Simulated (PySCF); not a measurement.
Write Cartesian coordinates for `CC[C@@H]1C=C[C@H](OC)[GeH2]1` as optimised with PBE0-D3(BJ)/def2-SVP.

```xyz
23
C7H14GeO angstrom
C     -2.9188   -0.7074    0.7888
C     -2.0136   -0.3883   -0.3894
C     -0.7545    0.3834    0.0032
C      0.1033    0.7738   -1.1700
C      1.4288    0.5769   -1.1698
C      2.1127   -0.0269    0.0203
O      2.9675   -1.0564   -0.4012
C      3.7575   -1.5725    0.6200
Ge     0.5485   -0.5858    1.1379
H     -3.2458    0.2117    1.3011
H     -2.4022   -1.3339    1.5349
H     -3.8204   -1.2518    0.4702
H     -1.7217   -1.3218   -0.9012
H     -2.5768    0.2001   -1.1373
H     -1.0600    1.2956    0.5506
H     -0.3867    1.2251   -2.0422
H      2.0519    0.8468   -2.0296
H      2.7005    0.7526    0.5533
H      3.1465   -2.0148    1.4343
H      4.3912   -2.3631    0.1943
H      4.4103   -0.7994    1.0737
H      0.5793   -0.1221    2.6088
H      0.3344   -2.1116    1.0756
```

Any rigid rotation of these coordinates is as good. Atoms count from 1 in this order. The 5-membered ring C3–C4–C5–C6–Ge9 has internal angles of 93.3° to 121.7° (sum 539°, against 540° for a flat polygon); it is slightly puckered (a soft mode that the optimisation may not have finished), 0.06 Å rms from its mean plane, widest ring torsion 10°. O7 (ether oxygen) is bent (angle 113.4°). The C–Ge distances run from 1.981 Å (C3–Ge9, drawn single) to 2.002 Å (C6–Ge9, drawn single), a spread of 0.021 Å. Ge9 (germanium bonded to 2 C and 2 H) has angles from 93.3° to 115.6°.

Bonds between heavy atoms (Å): C1–C2 1.520, C2–C3 1.528, C3–C4 1.505, C4=C5 1.340, C5–C6 1.500, C6–O7 1.403, O7–C8 1.390, C6–Ge9 2.002, C3–Ge9 1.981.

Computed with PBE0-D3(BJ)/def2-SVP geometry optimisation, gas phase (PySCF 2.14.0).

Point group: C1 (no symmetry element, even within 0.4 Å). Stationary, but not proved a minimum. The numbers are those of one conformer (C1–C2–C3–C4 -177°, C5–C6–O7–C8 173°, C2–C3–C4–C5 -133°, C4–C5–C6–O7 132°, C5–C6–Ge9–C3 -10°, C2–C3–Ge9–C6 133°).

Timing: the PBE0-D3(BJ)/def2-SVP geometry optimisation behind this (23 atoms in its input) took 5.1 min of wall time on one thread of Arm Neoverse N1, with a peak memory of 1.1 GiB. The host was shared with other jobs, which can slow a run.
